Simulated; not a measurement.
All-electron atom: the einsteinium ion Es3+ in [Rn] 5f10 (the NIST ground configuration).

All-electron calculation, scalar-relativistic Kohn-Sham, r2SCAN, spin-polarised, spherical densities, finite nucleus; open shells are filled with parallel spins first (spin-orbit coupling, left out, can overturn this in heavy ions); meta-GGA in the generalised Kohn-Sham scheme; Fermi nuclear charge, rms radius 5.85 fm (estimated from 0.836 A^(1/3) + 0.57 fm). Program: a radial shooting solver on a logarithmic mesh with Libxc functionals.

Energy parts (hartree):
| part | energy |
|---|---|
| total | -33797.0097 |
| kinetic | 41074.3573 |
| electron-nucleus | -86677.0173 |
| Hartree | 12345.0648 |
| exchange-correlation | -539.4145 |

Orbitals (lengths in bohr, moments of r in powers of bohr; <r^-3> diverges for s and p1/2; r(90%) holds 90 % of the orbital's charge):
| orbital | occ. | eigenvalue (hartree) | <1/r> | r(90%) | <r^-3> | <r^4> |
|---|---|---|---|---|---|---|
| 1s up | 1 | -5114.268 | 140.8 | 0.0228 | - | 1.313e-07 |
| 1s down | 1 | -5114.268 | 140.8 | 0.0228 | - | 1.313e-07 |
| 2s up | 1 | -986.5385 | 33.28 | 0.0802 | - | 0.00001729 |
| 2s down | 1 | -986.5385 | 33.28 | 0.0802 | - | 0.00001729 |
| 2p up | 3 | -796.8003 | 26.56 | 0.0799 | 65370 | 0.00001709 |
| 2p down | 3 | -796.8000 | 26.56 | 0.0799 | 65370 | 0.00001709 |
| 3s up | 1 | -256.2467 | 12.18 | 0.194 | - | 0.0006069 |
| 3s down | 1 | -256.2165 | 12.18 | 0.194 | - | 0.0006068 |
| 3p up | 3 | -204.3087 | 10.32 | 0.207 | 16360 | 0.0007704 |
| 3p down | 3 | -204.2765 | 10.32 | 0.207 | 16360 | 0.0007703 |
| 3d up | 5 | -164.1095 | 9.471 | 0.195 | 1684 | 0.0006030 |
| 3d down | 5 | -164.0849 | 9.472 | 0.195 | 1685 | 0.0006029 |
| 4s up | 1 | -69.12131 | 5.332 | 0.406 | - | 0.01179 |
| 4s down | 1 | -69.10777 | 5.330 | 0.406 | - | 0.01180 |
| 4p up | 3 | -52.15746 | 4.601 | 0.445 | 4475 | 0.01702 |
| 4p down | 3 | -52.14952 | 4.599 | 0.445 | 4472 | 0.01702 |
| 4d up | 5 | -36.76708 | 4.147 | 0.471 | 426.7 | 0.02101 |
| 4d down | 5 | -36.75661 | 4.147 | 0.471 | 426.5 | 0.02100 |
| 4f up | 7 | -21.13417 | 3.804 | 0.476 | 97.91 | 0.02171 |
| 4f down | 7 | -21.10989 | 3.804 | 0.476 | 97.86 | 0.02166 |
| 5s up | 1 | -16.72527 | 2.444 | 0.817 | - | 0.1975 |
| 5s down | 1 | -16.64453 | 2.452 | 0.815 | - | 0.1957 |
| 5p up | 3 | -11.34849 | 2.085 | 0.931 | 1125 | 0.3316 |
| 5p down | 3 | -11.23698 | 2.093 | 0.929 | 1135 | 0.3288 |
| 5d up | 5 | -6.10023 | 1.756 | 1.10 | 90.67 | 0.6365 |
| 5d down | 5 | -5.96884 | 1.761 | 1.10 | 91.45 | 0.6365 |
| 5f up | 7 | -1.29606 | 1.225 | 1.70 | 11.34 | 3.868 |
| 5f down | 3 | -1.17481 | 1.208 | 1.76 | 11.08 | 4.445 |
| 6s up | 1 | -3.28372 | 1.053 | 1.79 | - | 4.526 |
| 6s down | 1 | -3.18735 | 1.040 | 1.81 | - | 4.739 |
| 6p up | 3 | -1.97660 | 0.8285 | 2.24 | 185.0 | 10.89 |
| 6p down | 3 | -1.91602 | 0.8145 | 2.27 | 176.4 | 11.53 |

The highest occupied level is 5f down at -31.968 eV. The density falls to 0.001 e/bohr^3 at r = 3.32 bohr. Spin moment in Bohr magnetons: 4. For comparison, the ionisation energy in NIST's Atomic Spectra Database is 38.8 eV (semi-empirical). In exact Kohn-Sham theory the highest level is minus the ionisation energy, but local and semilocal functionals leave it too shallow, through self-interaction and a potential that decays too fast; potentials with the right tail come closer.

Timing: the calculation behind this took 0.45 s of wall time on one thread (processor not recorded).
